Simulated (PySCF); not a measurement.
**Telling isomers of C4H11NOSi3 apart by NMR**

[PySCF: geometry: GFN2-xTB; PBE0/pcSseg-1 with gauge-including orbitals; equivalent nuclei averaged; one conformer; non-relativistic; no solvent model]

Chemical shifts δ = σref − σ; ¹H (σref 31.72), ¹³C (σref 186.93) against TMS, all at this level. Where no couplings were computed, multiplicities follow the n + 1 count of equivalent neighbours, and m marks all less simple cases (inequivalent or close neighbours, rings, F or P nearby). Acid and N–H amide carbonyl carbons lie up to 10 ppm further downfield in solution (hydrogen bonding). Shifts are as computed. Against solution values, carbons near 30 ppm lie about +3 ppm off and those near 130 ppm about +5 ppm. Of 1211 compounds with measured shifts, 218 miss one by over three times the rms of a fit or turn the order of signals round; such compounds aren't used in these exercises. Groups on amide-type nitrogens are kept apart (slow C–N rotation). OH and NH positions are gas-phase values without hydrogen bonding to other molecules.

(1) Tabulate the signals of `NC(=O)C1=C[SiH2]C1([SiH3])[SiH3]`, `C[C@@](C#N)(C=O)[SiH]([SiH3])[SiH3]`, `C[Si@H](C#CC(N)=O)[SiH2][SiH3]` and their relative energies.

(2) What is the quickest way to tell NC(=O)C1=C[SiH2]C1([SiH3])[SiH3] from C[Si@H](C#CC(N)=O)[SiH2][SiH3]?

(3) What is the quickest way to tell NC(=O)C1=C[SiH2]C1([SiH3])[SiH3] from C[C@@](C#N)(C=O)[SiH]([SiH3])[SiH3]?

(4) What is the quickest way to tell C[C@@](C#N)(C=O)[SiH]([SiH3])[SiH3] from C[Si@H](C#CC(N)=O)[SiH2][SiH3]?

## Answers

(1) 
```tsv
SMILES	carbon types	δC	δH	E rel. (kcal/mol)
NC(=O)C1=C[SiH2]C1([SiH3])[SiH3]	3×C 1×CH	172.6, 168.5, 132.4, 13.2	6.18 (t, 1H), 5.35 (br, 1H), 4.86 (br, 1H), 4.84 (m, 2H), 4.16 (s, 6H)	0.0
C[C@@](C#N)(C=O)[SiH]([SiH3])[SiH3]	2×C 1×CH 1×CH3	210.6, 123.6, 32.6, 20.5	9.77 (s, 1H), 4.20 (m, 1H), 3.95 (d, 3H), 3.75 (d, 3H), 1.73 (s, 3H)	13.3
C[Si@H](C#CC(N)=O)[SiH2][SiH3]	3×C 1×CH3	154.2, 109.9, 95.5, -0.7	5.15 (br, 1H), 4.69 (m, 1H), 4.64 (br, 1H), 3.70 (m, 3H), 3.37 (m, 1H), 3.21 (m, 1H), 0.40 (d, 3H)	6.4
```

Energies are electronic energies at PBE0/pcSseg-1 on these geometries, without zero-point or thermal terms, each for the one conformer computed, which needn't be the lowest.

(2) Both give the same number of carbon signals, but DEPT or the intensities differ. The first has a β carbon of a C=C–C=O unit (CH) at 132.4 ppm, the second an alkyne carbon (C) at 95.5 ppm. Their most deshielded carbons lie at 172.6 and 154.2 ppm. In the proton spectra the most deshielded non-exchanging signals are 6.18 (t, 1H) and 4.69 (m, 1H).

(3) Both give the same number of carbon signals, but DEPT or the intensities differ. The first has a β carbon of a C=C–C=O unit (CH) at 132.4 ppm, the second an aldehyde carbonyl carbon (CH) at 210.6 ppm. Their most deshielded carbons lie at 172.6 and 210.6 ppm. In the proton spectra the most deshielded non-exchanging signals are 6.18 (t, 1H) and 9.77 (s, 1H).

(4) Both give the same number of carbon signals, but DEPT or the intensities differ. The first has an aldehyde carbonyl carbon (CH) at 210.6 ppm, the second an amide carbonyl carbon (C) at 154.2 ppm. In the proton spectra the most deshielded non-exchanging signals are 9.77 (s, 1H) and 4.69 (m, 1H).

Run times: 3 timed runs behind this (PBE0/pcSseg-1 NMR shielding; inputs of 20 atoms) took 59 s to 1.7 min of wall time each, on one thread of Arm Neoverse V1 or Intel Xeon at 2.7 GHz. The hosts were shared, so the times are rough.
